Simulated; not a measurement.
Rf3+, 101 electrons, occupied as [Rn] 5f14 7s1.

All-electron calculation, scalar-relativistic Kohn-Sham, LDA (Slater exchange, Perdew-Wang correlation), spin-polarised, spherical densities, finite nucleus; open shells are filled with parallel spins first (spin-orbit coupling, left out, can overturn this in heavy ions); Fermi nuclear charge, rms radius 5.95 fm (estimated from 0.836 A^(1/3) + 0.57 fm). Program: a radial shooting solver on a logarithmic mesh with Libxc functionals.

Energy parts (eV):
total: -1046034.18
kinetic: 1307744.92
electron-nucleus: -2717051.71
Hartree: 378885.03
exchange-correlation: -15612.41

Orbitals (lengths in bohr, moments of r in powers of bohr; <r^-3> diverges for s and p1/2; r(max) is where P^2 peaks; r(90%) holds 90 % of the orbital's charge):
\begin{tabular}{lrrrrr}
orbital & occ. & eigenvalue (eV) & <r^-3> & r(max) & r(90%) \\ \hline
1s up & 1 & -157561.3 & - & 0.006359 & 0.0212 \\
1s down & 1 & -157561.3 & - & 0.006359 & 0.0212 \\
2s up & 1 & -30986.64 & - & 0.03950 & 0.0742 \\
2s down & 1 & -30986.63 & - & 0.03950 & 0.0742 \\
2p up & 3 & -24435.95 & 81600 & 0.03522 & 0.0752 \\
2p down & 3 & -24435.94 & 81600 & 0.03522 & 0.0752 \\
3s up & 1 & -8140.896 & - & 0.1130 & 0.180 \\
3s down & 1 & -8140.889 & - & 0.1130 & 0.180 \\
3p up & 3 & -6370.732 & 20790 & 0.1191 & 0.194 \\
3p down & 3 & -6370.725 & 20790 & 0.1191 & 0.194 \\
3d up & 5 & -5118.223 & 2028 & 0.09803 & 0.184 \\
3d down & 5 & -5118.217 & 2028 & 0.09803 & 0.184 \\
4s up & 1 & -2238.348 & - & 0.2504 & 0.374 \\
4s down & 1 & -2238.337 & - & 0.2504 & 0.374 \\
4p up & 3 & -1663.277 & 5826 & 0.2741 & 0.415 \\
4p down & 3 & -1663.265 & 5826 & 0.2741 & 0.415 \\
4d up & 5 & -1186.236 & 529.6 & 0.2765 & 0.438 \\
4d down & 5 & -1186.223 & 529.6 & 0.2765 & 0.438 \\
4f up & 7 & -716.0800 & 123.3 & 0.2348 & 0.436 \\
4f down & 7 & -716.0682 & 123.3 & 0.2348 & 0.436 \\
5s up & 1 & -552.4789 & - & 0.5048 & 0.739 \\
5s down & 1 & -552.4625 & - & 0.5048 & 0.739 \\
5p up & 3 & -364.9860 & 1566 & 0.5693 & 0.851 \\
5p down & 3 & -364.9665 & 1566 & 0.5693 & 0.851 \\
5d up & 5 & -198.0857 & 121.0 & 0.6318 & 0.997 \\
5d down & 5 & -198.0579 & 121.0 & 0.6317 & 0.997 \\
5f up & 7 & -46.2270 & 16.48 & 0.7420 & 1.47 \\
5f down & 7 & -46.1586 & 16.52 & 0.7418 & 1.46 \\
6s up & 1 & -106.1079 & - & 1.045 & 1.61 \\
6s down & 1 & -106.0272 & - & 1.045 & 1.61 \\
6p up & 3 & -61.8764 & 248.7 & 1.277 & 2.07 \\
6p down & 3 & -61.6635 & 250.8 & 1.276 & 2.06 \\
6d up & 0 & -27.5570 & 9.811 & 1.785 & 3.15 \\
6d down & 0 & -26.8862 & 10.20 & 1.764 & 3.12 \\
6f up & 0 & -10.3787 & 0.4485 & 3.747 & 6.30 \\
6f down & 0 & -9.7667 & 0.3759 & 3.957 & 6.66 \\
7s up & 1 & -28.8109 & - & 2.461 & 3.78 \\
7s down & 0 & -27.8228 & - & 2.446 & 3.80 \\
7p up & 0 & -19.8297 & 42.80 & 3.159 & 4.79 \\
7p down & 0 & -18.9533 & 40.55 & 3.183 & 4.89 \\
\end{tabular}

The highest occupied level is 7s up at -28.811 eV. The spin density at the nucleus is 841.7 e/bohr^3 (1s 2.6, 2s 0.6, 3s 0.3, 4s -0.2, 5s 0.1, 6s -6.8, 7s 845.2). The density falls to 0.001 e/bohr^3 at r = 3.78 bohr. The electron density at the nucleus is 1.941e+07 e/bohr^3 (large components only).

The calculation behind this took 9.5 s of wall time on one thread (processor not recorded).
